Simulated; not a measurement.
Starting geometry of a relaxation: [H11Si5]+ (intended: bonds 11 H–Si, 4 Si–Si), every atom displaced at random, sigma 0.10 A.

```xyz
16

Si    -1.0083    -0.1273     2.0048
Si     0.0307     0.0348     0.1057
Si    -0.0534     2.4033    -0.7776
Si    -1.3236    -1.5185    -1.7472
Si     2.1324    -0.9214     0.5176
H     -0.5908     0.6761     3.2857
H     -2.3661    -0.7298     2.4230
H      0.5491     3.0120     0.3504
H      0.7284     2.6382    -1.8605
H     -1.6023     2.6965    -0.7667
H     -0.3363    -1.5850    -2.6342
H     -1.5121    -2.6316    -0.9898
H     -2.5698    -0.9058    -1.9026
H      2.4605    -0.7327     2.2189
H      2.1823    -2.3544    -0.0070
H      3.2793     0.0456    -0.2206
```
Charge +1, spin multiplicity 1.

Where does a relaxation with PBE0/def2-TZVP, restricted take it?

After 33 energy evaluations the energy has fallen by 326.9 kJ/mol and it rearranges. Against the start: No longer counted as bonds: Si2–Si3 (2.53 → 2.67 Å). Newly counted as bonds: Si1–Si3 (3.88 → 2.31 Å), Si2–Si4 (2.77 → 2.36 Å), Si2–H9 (3.34 → 1.69 Å), Si5–H14 (1.74 → 1.48 Å). The end point (Cs): minimum.

Final geometry:
```xyz
16

Si    -1.1569     0.4134     1.7838
Si     0.0793    -0.4236    -0.0142
Si    -0.5793     2.1377     0.3594
Si    -1.1543    -1.3820    -1.7860
Si     2.3815    -0.7835     0.3715
H     -0.4563     0.4382     3.0824
H     -2.5945     0.0801     1.7807
H      0.5804     3.0053     0.6532
H      0.2286     1.1166    -0.6863
H     -1.5421     2.6484    -0.6385
H     -0.3399    -1.2686    -3.0164
H     -1.3686    -2.7871    -1.3689
H     -2.4253    -0.6259    -1.8756
H      2.8173     0.2547     1.3343
H      2.4505    -2.1454     0.9498
H      3.0794    -0.6784    -0.9291
```

Another start of this set ends 1.79 kJ/mol lower at this level (bonds 12 H–Si, 5 Si–Si; Cs). Bonds are judged by distance (1.2 times the sum of covalent radii, 1.32 for bridging hydrogen, 1.5 where pieces are held stiffly; atoms across a flat four-ring of two O, N, S or halogen bridges, and doubly bridged s-block atoms, are not joined).
